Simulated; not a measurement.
Reactions of C4H6OS, SMILES `C=CC(=S)OC`.

Calculated with an electronic-structure code (gas phase, PBE0-D4/def2-TZVP geometries, no zero-point term in ΔE). CCSD(T)/CBS is the MP2 limit (def2-TZVPP, def2-QZVPP) plus CCSD(T) − MP2 in def2-TZVPP, frozen cores. This one scheme is used for every species, atoms too. For atomizations the MP2-based limit and the directly extrapolated one differ by several kJ/mol either way, and by 10 to 25 for some Ge, Se and Sn compounds, so smaller differences from it don't rank the levels. DFT in def2-TZVPP. No spin–orbit coupling; open shells (•) take unrestricted orbitals. Spin–orbit coupling would lower the free atoms: a little for C, O, S. def2 core potentials past Kr. Bonds to Sc, Se, Te are less sure, by a few kJ/mol each and by 10 to 20 or more in all where they break to atoms, as the def2 sets lack core-valence functions. Scalar relativity is left out up to krypton. One conformer a species, not always the lowest.

```tsv
reaction	PBE-D4 (eV)	ωB97M-V (eV)	PBE0-D4 (eV)
`C=CC(=S)OC` + H₂ → `C=CC=S` + CH₃OH	0.00	-0.08	-0.07
`C=CC(=S)OC` + `[OH][Sc]([Cl])[Cl]` → `C[O][Sc]([Cl])[Cl]` + `C=CC(O)=S`	-0.01	0.04	0.01
`C=CC(=S)OC` → `O=C1CCSC1`	-0.96	-1.07	-1.13
`C=CC(=S)OC` + H₂Te → `COC(=S)[TeH]` + `C=C`	0.41	0.57	0.53
`C=CC(=S)OC` + `N=C[SeH]` → `C=C/N=C\[SeH]` + `COC=S`	0.41	0.52	0.48
`C=CC(=S)OC` → 4 C• + 6 H• + O• + S•	52.91	51.27	51.60
`C=CC(=S)OC` + `O[SiH2]N[SiH2]F` → `C[SiH](F)N[SiH2]O` + `C=CC(O)=S`	-0.98	-1.01	-1.00
`C=CC(=S)OC` + CH₃SH → `COC(=S)SC` + `C=C`	0.15	0.25	0.22
`C=CC(=S)OC` + `O[SiH]([SiH3])[SiH3]` → `C=C[Si](O)([SiH3])[SiH3]` + `COC=S`	0.16	0.13	0.17
`C=CC(=S)OC` + H₂O → `C=CC(O)=S` + CH₃OH	0.14	0.13	0.14
```

Question: Give the CCSD(T)/CBS values in the same order. (Estimate.)

Answer: the program gave: -0.16, 0.04, -1.00, 0.46, 0.51, 51.01, -0.96, 0.24, 0.15, 0.21 eV.

Largest T1 diagnostic: 0.018, for `C=CC(O)=S`.

Wall-clock times of runs on species here (2 to 16 atoms): PBE-D4/def2-TZVPP single point (21 runs), 0.1 to 4.9 s each on 2 to 4 threads, plus one NVIDIA H100 GPU for 3 of the runs; PBE0-D4/def2-TZVP vibrational analysis (17 runs), 0.15 s to 5.6 min each on 2 to 4 threads, plus one NVIDIA H100 GPU for one of the runs. They ran on various AMD EPYC, Arm Neoverse and Intel Xeon processors (where recorded). Some hosts and some GPUs were shared, and the program was a development build.
